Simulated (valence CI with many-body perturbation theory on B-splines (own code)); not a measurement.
**Hyperfine factors and g values of Rn LXXI**

Computed by valence CI with perturbative core correlation (CI+MBPT): six valence electrons over a frozen Dirac-Fock core [Ne], radial functions for each j: 9 s, 9 p, 8 d, 6 f, 3 g, 1 h, with the one-electron correlation potential Σ1 (screened to all orders), the two-electron term Σ2, the three-electron term Σ3, Breit, model QED; selected single and double excitations, second order for the rest, scaled by the run's own slope (own B-spline code, finite nucleus).

The last digits are not significant, and no measured levels were compared; by estimate large intervals hold to a few tenths of a per cent, small ones and those within an open d or f shell to about a per cent. Among the levels kept, up to 1100 cm⁻¹ of a level comes from second order outside the variational space, and about a tenth of that is noise between levels of different J, which matters for small intervals.

A/g_I is the dipole constant over the nuclear g factor μ/I (μ in nuclear magnetons, uniformly magnetised nucleus), B/Q the quadrupole constant per barn. Both hold the static response of the core; the bare values leave it out. Large factors of s and p1/2 electrons are usually good to 5 to 10 %; those of open d and f shells near neutrality can be off by tens of per cent, and small factors of p3/2, d and f electrons come from cancelling terms and can be off by a factor of two or in sign, in half-filled shells by more. B is blank for J = 1/2, where it vanishes, and for nearly pure S terms. Energies count from the lowest level. Levels with J = 0 are left out.

Levels are named by their leading jj configuration (3d3/2^4 stands for four electrons in 3d with j = 3/2), which in mixed levels can hold well under half, so a name can repeat and another be missing. Letters in brackets count levels of one name in rising energy.

| Level | E (× 10³ cm⁻¹) | g | A/g_I (MHz) | A/g_I bare | B/Q (MHz/b) | B/Q bare |
| --- | --- | --- | --- | --- | --- | --- |
| (3s^2 3p1/2^2 3p3/2^2) J=2 | 0.00 | 1.321 | 354000 | 352000 | 32900 | 32500 |
| (3s^2 3p1/2^2 3p3/2 3d3/2) J=2 | 2302.9 | 1.039 | 273000 | 274000 | -4500 | -4230 |
| (3s^2 3p1/2^2 3p3/2 3d3/2) J=1 | 2390.8 | 1.079 | 264000 | 267000 | -337000 | -336000 |
| (3s^2 3p1/2^2 3p3/2 3d3/2) J=3 | 2391.8 | 1.067 | 270000 | 273000 | 828000 | 823000 |
| (3s^2 3p1/2^2 3p3/2 3d5/2) J=4 | 3639.8 | 1.239 | 177000 | 179000 | 840000 | 835000 |
| (3s^2 3p1/2^2 3p3/2 3d5/2) J=2 | 3720.1 | 1.215 | 101000 | 105000 | -478000 | -472000 |
| (3s^2 3p1/2^2 3p3/2 3d5/2) J=3 | 3893.7 | 1.206 | 157000 | 159000 | -58100 | -54600 |
| (3s^2 3p1/2^2 3p3/2 3d5/2) J=1 | 4009.0 | 1.059 | -137000 | -128000 | 108000 | 108000 |
| (3s^2 3p1/2^2 3d3/2^2) J=2 | 4706.1 | 0.759 | 192000 | 197000 | 4290 | 4480 |
| (3s^2 3p1/2 3p3/2^3) J=1 | 5861.3 | 1.485 | -581000 | -567000 | -368000 | -364000 |
| (3s^2 3p1/2 3p3/2^3) J=2 | 5950.4 | 1.141 | 1300000 | 1280000 | -772000 | -763000 |
| (3s^2 3p1/2^2 3d3/2 3d5/2) J=3 | 6094.6 | 1.066 | 108000 | 113000 | 35500 | 36300 |
| (3s^2 3p1/2^2 3d3/2 3d5/2) J=2 | 6201.8 | 1.159 | 85300 | 89900 | -62600 | -64300 |
| (3s^2 3p1/2^2 3d3/2 3d5/2) J=4 | 6244.9 | 1.045 | 118000 | 123000 | 228000 | 234000 |
| (3s^2 3p1/2^2 3d3/2 3d5/2) J=1 | 6255.6 | 1.495 | -10700 | -7300 | 45500 | 46600 |
| (3s^2 3p1/2^2 3d5/2^2) J=4 | 7567.1 | 1.174 | 76300 | 80500 | 106000 | 108000 |
| (3s^2 3p1/2^2 3d5/2^2) J=2 | 7662.0 | 1.195 | 75200 | 79800 | -68000 | -69700 |
| (3s 3p1/2^2 3p3/2^3) J=2 | 7753.9 | 1.457 | 2870000 | 2830000 | -677000 | -670000 |
| (3s 3p1/2^2 3p3/2^3) J=1 | 7928.3 | 1.182 | -1590000 | -1550000 | -269000 | -267000 |
| (3s^2 3p1/2 3p3/2^2 3d3/2) J=2 [a] | 8065.1 | 1.025 | 664000 | 659000 | -376000 | -373000 |
| (3s^2 3p1/2 3p3/2^2 3d3/2) J=1 [a] | 8107.9 | 1.012 | 693000 | 686000 | -131000 | -130000 |
| (3s^2 3p1/2 3p3/2^2 3d3/2) J=3 [a] | 8141.5 | 1.055 | 648000 | 644000 | 29800 | 31000 |
| (3s^2 3p1/2 3p3/2^2 3d3/2) J=4 | 8210.6 | 1.034 | 765000 | 758000 | 132000 | 135000 |
| (3s^2 3p1/2 3p3/2^2 3d3/2) J=2 [b] | 8350.8 | 0.793 | 1090000 | 1080000 | 439000 | 438000 |
| (3s^2 3p1/2 3p3/2^2 3d3/2) J=3 [b] | 8485.3 | 1.155 | 87000 | 91800 | 73900 | 74500 |
| (3s^2 3p1/2 3p3/2^2 3d3/2) J=2 [c] | 8570.2 | 1.239 | 661000 | 654000 | -66200 | -67700 |
| (3s^2 3p1/2 3p3/2^2 3d3/2) J=1 [b] | 8636.7 | 1.400 | 206000 | 208000 | 345000 | 342000 |
| (3s^2 3p1/2 3p3/2^2 3d3/2) J=1 [c] | 8758.9 | 0.949 | -914000 | -889000 | -242000 | -238000 |
| (3s^2 3p1/2 3p3/2^2 3d5/2) J=4 [a] | 9362.7 | 1.292 | -165000 | -157000 | 220000 | 222000 |
| (3s^2 3p1/2 3p3/2^2 3d5/2) J=3 [a] | 9363.8 | 1.307 | -299000 | -289000 | 90900 | 92000 |
| (3s^2 3p1/2 3p3/2^2 3d5/2) J=4 [b] | 9483.8 | 1.169 | 655000 | 649000 | 37600 | 39100 |
| (3s^2 3p1/2 3p3/2^2 3d5/2) J=5 | 9510.8 | 1.182 | 592000 | 587000 | 155000 | 158000 |
| (3s^2 3p1/2 3p3/2^2 3d5/2) J=1 [a] | 9528.6 | 0.862 | 1780000 | 1760000 | 18900 | 19100 |
| (3s^2 3p1/2 3p3/2^2 3d5/2) J=2 [a] | 9697.3 | 1.273 | -518000 | -503000 | 650000 | 645000 |

Time and hardware: the calculation behind this took 7 min (wall time) on one thread of Intel Xeon at 2.3 GHz. The host was shared, so the time is rough.
